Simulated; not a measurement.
All-electron atom: Ra LXIX in [Ar] 3d2.

Method: Dirac Kohn-Sham, LB94 model potential, spin-unpolarised, spherical densities, finite nucleus; open shells fill j = l - 1/2 first; Fermi nuclear charge, rms radius 5.7211 fm; computed with a radial shooting solver on a logarithmic mesh with Libxc functionals.

Energy parts (hartree):
part                   energy
kinetic            24659.8895
electron-nucleus  -46437.3640
Hartree             2158.1803
(The LB94 potential has no energy functional, so no total or exchange-correlation energy is given.)

Orbitals (lengths in bohr, moments of r in powers of bohr; r(90%) holds 90 % of the orbital's charge):
| orbital | occ. | eigenvalue (hartree) | r(90%) | small-component weight |
|---|---|---|---|---|
| 1s1/2 | 2 | -4030.331 | 0.0268 | 1.15e-01 |
| 2s1/2 | 2 | -899.6829 | 0.0944 | 2.72e-02 |
| 2p1/2 | 2 | -876.1456 | 0.0820 | 2.73e-02 |
| 2p3/2 | 4 | -760.9316 | 0.0944 | 2.36e-02 |
| 3s1/2 | 2 | -348.1026 | 0.219 | 1.03e-02 |
| 3p1/2 | 2 | -338.7567 | 0.210 | 1.02e-02 |
| 3p3/2 | 4 | -309.0473 | 0.230 | 9.19e-03 |
| 3d3/2 | 2 | -296.0577 | 0.202 | 9.02e-03 |
| 3d5/2 | 0 | -289.4986 | 0.208 | 8.76e-03 |

The highest occupied level is 3d3/2 at -8056.1 eV. The density falls to 0.001 e/bohr^3 at r = 0.50 bohr. Summed over all electrons, <r^2> = 0.2794 bohr^2, which gives a Langevin (diamagnetic) susceptibility term of -0.221 x 10^-6 cm^3/mol. The electron density at the nucleus is 4.413e+06 e/bohr^3.

The calculation behind this took 0.11 s (wall time) on one thread (processor not recorded).
